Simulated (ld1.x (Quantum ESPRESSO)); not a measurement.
uranium: excitation energies, all-electron against TM semilocal

* Element: U (Z = 92)
* Generator: ld1.x (Quantum ESPRESSO) 7.5
* Type: norm-conserving Troullier–Martins (semilocal form)
* Functional: LDA (PZ)
* Relativity: scalar-relativistic
* Frozen core: [Xe] 4f14 5d10
* Valence charge: 14
* Reference configuration: 5f3 6s2 6p6 6d1 7s2 7p0
* Partial waves: 6s (bound): rc 1.50 bohr; 6p (bound): rc 2.20 bohr; 6d (bound): rc 4.05 bohr; 5f (bound): rc 1.90 bohr
* Local potential: the f channel
* Core correction: none

Occupied shells without a wave of their own: 7s. They enter only through the test configuration that unscreens the potential.

Energies are relative to the spin-unpolarised reference configuration 5f3 6s2 6p6 6d1 7s2 7p0; without spin polarisation the order of configurations can differ from experiment. Spin-polarised rows fill each open shell by Hund’s rule, majority spin first. Not all tests gave a result: 2 of 9 tests not solved or not reliable. Left out of the table: 5f4 6s2 6p6 6d0 7s1 7p0 (solver errors, printed error -952 eV); 5f3 6s2 6p6 6d1 7s2 7p0 (spin-polarised) (solver errors, printed error -31.1 eV). The frozen-core shift is the all-electron ΔE with the core orbitals held at their reference shape minus the fully relaxed ΔE.

(1) Give the all-electron excitation energy and the error of the potential for: 5f3 6s2 6p6 6d1 7s1 7p0; 5f3 6s2 6p6 6d1 7s0 7p0; 5f3 6s2 6p6 6d0 7s0 7p0; 5f3 6s1 6p6 6d1 7s2 7p0; 5f2 6s2 6p6 6d1 7s2 7p0; 5f3 6s2 6p6 6d1 7s1.5 7p0; 5f3 6s2 6p6 6d1 7s1 7p0 (spin-polarised).

Results:

(1)

```csv
valence configuration,charge,ΔE all-electron (eV),error AE − PS (meV),frozen-core shift (meV)
5f3 6s2 6p6 6d1 7s1 7p0,+1,6.931,-89,+3.8
5f3 6s2 6p6 6d1 7s0 7p0,+2,19.277,-228,+9.6
5f3 6s2 6p6 6d0 7s0 7p0,+3,37.639,-299,+15
5f3 6s1 6p6 6d1 7s2 7p0,+1,53.093,-24,+54
5f2 6s2 6p6 6d1 7s2 7p0,+1,8.667,+92,-4.8
5f3 6s2 6p6 6d1 7s1.5 7p0,+0.5,2.819,-39,+1.7
5f3 6s2 6p6 6d1 7s1 7p0 (spin-polarised),+1,5.058,+1352,+10.0
```

The 7s level has no wave, so the channel is fitted at the deeper level alone: the likely source of the large errors. A variational frozen-core shift is positive and of second order in the change. This column holds negative values, so the frozen-core run of ld1.x carries numerical noise or an error of first order here, and the column gives no more than the rough size of the effect.

The calculation behind this took 5.3 s (wall time) on one thread (processor not recorded).
